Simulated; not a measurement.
`N[SiH2]OCO` + H₂S → `OCO[SiH2]S` + NH₃  (ligand exchange at the Si–N bond)

Computed with an electronic-structure code on PBE0-D4/def2-TZVP structures; ΔE is electronic, products minus reactants. CBS: MP2 limit from def2 TZ/QZ plus the TZ coupled-cluster correction, frozen cores. This one scheme is used for every species. DFT in def2-TZVPP. B3LYP here is the variant with VWN-RPA as its local correlation; programs differ in this. One conformer a species, not always the lowest.

Is it downhill or uphill in electronic energy at CCSD(T)/CBS, and by how much? (An estimate is asked.)

The calculation gave: Downhill: ΔE = -0.08 eV.

What do these levels give: PBE-D4, r2SCAN-D4, B3LYP-D4, ωB97X-V, ωB97M-V, PBE, r2SCAN, PBE0, MP2/def2-TZVPP, SCS-MP2/def2-TZVPP, CCSD(T)/def2-TZVPP, MP2/def2-QZVPP? (Estimate.)

The program gave: PBE-D4 -0.16, r2SCAN-D4 -0.11, B3LYP-D4 -0.06, ωB97X-V -0.06, ωB97M-V -0.06, PBE -0.13, r2SCAN -0.10, PBE0 -0.10, MP2/def2-TZVPP -0.08, SCS-MP2/def2-TZVPP -0.04, CCSD(T)/def2-TZVPP -0.05, MP2/def2-QZVPP -0.09 eV.

Largest T1 diagnostic among the species: 0.012.

The D4 term adds −0.06 eV with B3LYP and −0.03 eV with PBE0; it sums over pairs of atoms, weighted by their polarisabilities, and B3LYP, whose exchange is more repulsive, gets the larger term. In def2-TZVPP, CCSD(T) changes the Hartree–Fock value by −0.12 eV (the triples alone add −0.03 eV) and MP2 changes it by −0.15 eV.

Wall-clock times of runs on species here (3 to 12 atoms): B97M-V/def2-TZVPP single point (2 runs), 0.55 to 1.2 s each on 2 threads; CCSD(T)/def2-TZVPP single point (4 runs), 0.3 s to 3.8 min each on 2 to 4 threads. They ran on various AMD EPYC and Arm Neoverse processors (where recorded). Some hosts were shared, and the program was a development build.
